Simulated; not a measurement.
Highest harmonic wavenumber: PBE against PBE0 for 8 species with C–H bonds (cm⁻¹; each level at its own relaxed geometries; where no basis is named, def2-TZVP; DFT functionals carry a dispersion term only where D3 is named).

| species | quantity | PBE |
|---|---|---|
| GeF2(CH3)2, singlet | highest mode | 3092 |
| C3H3Al, [CH]1=[C]2[CH2][Al]12 (Cs), singlet | highest mode | 3224 |
| GeF(CH3)3, singlet | highest mode | 3079 |
| CH2Cl2Si, C=[Si](Cl)Cl (C2v), singlet | highest mode | 3205 |
| SiF3(CH3), singlet | highest mode | 3073 |
| AlCl(CH3)2, singlet | highest mode | 3054 |
| GeCl3(CH3), singlet | highest mode | 3101 |
| [C3H9OSi]+, CO[Si+](C)C, singlet | highest mode | 3100 |

Problem. In which direction, and by how much, should these PBE values differ from PBE0?

Solution. Over these rows PBE lies above PBE0 in 0 and below it in 8. Mean signed difference -81.9 cm⁻¹ (median -79.6), mean absolute 81.9 cm⁻¹. Range: -95 (C3H3Al, [CH]1=[C]2[CH2][Al]12 (Cs), singlet) to -77 (GeF2(CH3)2, singlet); nearest: GeF2(CH3)2, singlet; GeCl3(CH3), singlet.

```csv
species,quantity,PBE,PBE0,PBE − PBE0
"GeF2(CH3)2, singlet",highest mode,3092,3170,-77
"C3H3Al, [CH]1=[C]2[CH2][Al]12 (Cs), singlet",highest mode,3224,3319,-95
"GeF(CH3)3, singlet",highest mode,3079,3158,-80
"CH2Cl2Si, C=[Si](Cl)Cl (C2v), singlet",highest mode,3205,3285,-80
"SiF3(CH3), singlet",highest mode,3073,3153,-80
"AlCl(CH3)2, singlet",highest mode,3054,3134,-80
"GeCl3(CH3), singlet",highest mode,3101,3178,-77
"[C3H9OSi]+, CO[Si+](C)C, singlet",highest mode,3100,3187,-87
```

Modes are matched by rank, not by symmetry. PBE0 is itself an approximate functional, so these are differences between two approximations. How the rows were picked: each rests on the lowest structure that PBE0 found for a species, here main-group singlets alone with hydrogen on one element at most, and only if it has the bonds drawn (isomer and cluster sets apart). 32 such values of this class stand on points that pass the checks (modes over 15 cm⁻¹, clear bonding, no singlet with degenerate open orbitals and, where defined, T1 under 0.022 for singlets or 0.03 for open shells and <S²> within 0.1 of the pure value); species with a large T1 in CCSD(T) are not taken. For 31 of them PBE reaches like points (same bonds, angles within 12°, torsions within 30°, angle sums at three-coordinate atoms within 8°) that pass too; the other 1 are left out, so the spread may be understated. These 8, one a species, are a random draw from those not tabulated elsewhere. Differences are taken before rounding.

C3H3Al, [CH]1=[C]2[CH2][Al]12 (Cs), singlet: The multiplicity was held at 1; other spin states were not compared, and one may lie lower.
